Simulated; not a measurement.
Consider the cleavage of the Si–Si bond: `N[SiH]([SiH3])[SiH3]` + `C[SiH2][AlH][OH]` → `C[SiH2][AlH][O][SiH3]` + `N[SiH2][SiH3]`.

Isolated molecules relaxed with PBE0-D4/def2-TZVP; ΔE leaves out vibrations. CCSD(T)/CBS adds triple-zeta CCSD(T) − MP2 to the extrapolated MP2 energy (def2 sets, frozen cores). This one scheme is used for every species. DFT in def2-TZVPP. One conformer a species, not always the lowest.

`N[SiH]([SiH3])[SiH3]`:

Z-matrix (Å, degrees):
```
Si
Si 1 2.340
Si 1 2.340 2 110.2
N 1 1.729 2 108.5 3 118.6
H 1 1.500 2 107.2 3 -116.3
H 2 1.489 1 109.8 3 67.8
H 2 1.488 1 111.0 3 -52.4
H 2 1.491 1 110.8 3 -172.6
H 3 1.488 1 111.0 2 52.3
H 3 1.489 1 109.8 2 -67.9
H 3 1.491 1 110.8 2 172.5
H 4 1.008 1 119.6 2 48.9
H 4 1.008 1 119.7 2 -168.8
```

`C[SiH2][AlH][OH]`:

```xyz
11

C     1.294    1.181    0.490
Si    0.939   -0.515   -0.242
Al   -1.450   -1.034   -0.397
O    -2.496    0.218    0.086
H     0.893    1.254    1.504
H     0.824    1.964   -0.109
H     2.368    1.373    0.530
H     1.548   -0.610   -1.604
H     1.622   -1.567    0.573
H    -2.093   -2.402   -0.898
H    -3.449    0.139    0.067
```

`C[SiH2][AlH][O][SiH3]`:

```xyz
14

C     0.852    0.242    1.910
Si   -0.815    1.021    1.514
Al   -1.523    0.653   -0.806
O    -0.533   -0.319   -1.774
Si    0.679   -1.280   -2.268
H     1.636    0.660    1.275
H     1.127    0.419    2.952
H     0.826   -0.836    1.741
H    -0.762    2.489    1.794
H    -1.855    0.473    2.438
H    -2.825    1.233   -1.500
H     1.542   -0.554   -3.238
H     1.520   -1.706   -1.115
H     0.131   -2.495   -2.926
```

`N[SiH2][SiH3]`:

```xyz
10

N    -0.912   -0.571   -1.430
Si    0.545   -0.461   -0.514
Si    0.152    0.887    1.359
H    -1.771   -0.824   -0.969
H    -0.885   -0.950   -2.363
H     1.579    0.148   -1.394
H     1.109   -1.764   -0.038
H    -1.010    0.362    2.131
H    -0.148    2.289    0.965
H     1.341    0.884    2.255
```

Task: Is it downhill or uphill in electronic energy at CCSD(T)/CBS, and by how much? (Estimate.)

Result: Computed: Downhill: ΔE = -1.09 eV.

Task: What do these levels give: ωB97X-V, r2SCAN, HF/def2-QZVPP, MP2/def2-QZVPP, HF/CBS(def2), MP2/CBS(def2)? (Best estimate.)

Result: Computed: ωB97X-V -1.07, r2SCAN -1.02, HF/def2-QZVPP -1.45, MP2/def2-QZVPP -1.16, HF/CBS(def2) -1.45, MP2/CBS(def2) -1.14 eV.

Largest T1 diagnostic among the species: 0.013.

In def2-TZVPP, CCSD(T) changes the Hartree–Fock value by +0.33 eV (the triples alone add +0.05 eV) and MP2 changes it by +0.27 eV. From PBE to PBE0 (25 % exact exchange), in def2-TZVPP and without D4, ΔE moves by −0.10 eV.

Wall-clock times of runs on species here (10 to 14 atoms): PBE0-D4/def2-TZVPP single point (4 runs), 1.4 to 7.5 s each on 2 to 4 threads; wB97X-V/def2-TZVPP single point (4 runs), 3 to 15 s each on 2 to 4 threads; CCSD(T)/def2-QZVPP single point, 20 s on one NVIDIA H100 GPU, with 2 threads; PBE0-D4/def2-TZVP relaxation (4 runs), 10 s to 2.2 min each on 2 to 4 threads; PBE0-D4/def2-TZVP vibrational analysis (2 runs), 63 s to 2.4 min each on 2 to 4 threads; CCSD(T)/def2-TZVPP single point (4 runs), 6.5 s to 7.1 min each on 2 to 4 threads, plus one NVIDIA H100 GPU for one of the runs. They ran on AMD EPYC 9R45 or Intel Xeon Platinum 8488C (where recorded). Some hosts and some GPUs were shared, and the program was a development build.
